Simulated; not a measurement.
All-electron atom: Ra2+ in [Rn] (the NIST ground configuration). Method: Dirac Kohn-Sham, PBE, spin-unpolarised, spherical densities, finite nucleus; Fermi nuclear charge, rms radius 5.7211 fm; computed with a radial shooting solver on a logarithmic mesh with Libxc functionals. Some entries of the table are withheld. Estimate them.

| orbital | occ. | eigenvalue (eV) | <1/r> (bohr^-1) |
|---|---|---|---|
| 1s1/2 | 2 | -103912.5 | 113.4 |
| 2s1/2 | 2 | -19088.83 | 28.42 |
| 2p1/2 | 2 | -18393.97 | 28.39 |
| 2p3/2 | 4 | -15319.02 | 21.65 |
| 3s1/2 | 2 | -4743.483 | 10.38 |
| 3p1/2 | 2 | -4424.926 | 10.30 |
| 3p3/2 | 4 | -3725.004 | 8.523 |
| 3d3/2 | 4 | -3207.119 | 8.426 |
| 3d5/2 | 6 | -3061.953 | 8.052 |
| 4s1/2 | 2 | -1172.738 | 4.438 |
| 4p1/2 | 2 | -1030.654 | 4.331 |
| 4p3/2 | 4 | -852.4810 | 3.719 |
| 4d3/2 | 4 | -622.4342 | 3.533 |
| 4d5/2 | 6 | -589.3308 | 3.402 |
| 4f5/2 | 6 | -288.2405 | 3.112 |
| 4f7/2 | 8 | -280.0100 | 3.062 |
| 5s1/2 | 2 | -253.4234 | 1.926 |
| 5p1/2 | 2 | -200.5162 | (1) |
| 5p3/2 | 4 | -161.4449 | (2) |
| 5d3/2 | 4 | -84.4669 | 1.352 |
| 5d5/2 | 6 | -78.9158 | 1.304 |
| 6s1/2 | 2 | -46.9357 | 0.7860 |
| 6p1/2 | 2 | (3) | 0.6853 |
| 6p3/2 | 4 | (4) | 0.5997 |

Answer. 
(1) 5p1/2 <1/r> (bohr^-1): 1.813
(2) 5p3/2 <1/r> (bohr^-1): 1.589
(3) 6p1/2 eigenvalue (eV): -32.8662
(4) 6p3/2 eigenvalue (eV): -27.0965

Cost: the run behind this took 0.23 s of wall time on one thread of Arm Neoverse N1. The host was shared with other jobs.
